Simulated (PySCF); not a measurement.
# Pa: ionisation energy

Pa [Rn] 5f2 6d1 7s2 (high-spin determinant) → Pa⁺ [Rn] 5f2 7s2 (high-spin determinant), as a difference of total energies. All numbers are calculated (PySCF 2.14, scalar relativity by spin-free X2C-1e, in cc-pVDZ-X2C). Correlated levels: valence: [Xe] 4f14 5d10 frozen. The calculations carry no spin-orbit coupling.

```tsv
method	ionisation energy (eV)
UHF	5.104
MP2 (valence)	5.573
SCS-MP2 (valence)	5.452
CCSD (valence)	5.618
CCSD(T) (valence)	5.686
```

How much does correlation contribute at CCSD(T) (valence)?

5.686 − (5.104) = 0.582 eV, measured against UHF.

A first-order spin-orbit estimate (lowest level to lowest level, LS coupling) adds 0.192 eV.

Errors of the correlated levels include the incompleteness of this basis and the frozen core.

One determinant can mix LS terms or lose the atom's symmetry, so its energy needn't be that of a pure term.

For comparison: 5.89 ± 0.12 eV (semi-empirical (NIST evaluation); NIST Atomic Spectra Database, ionization energies).
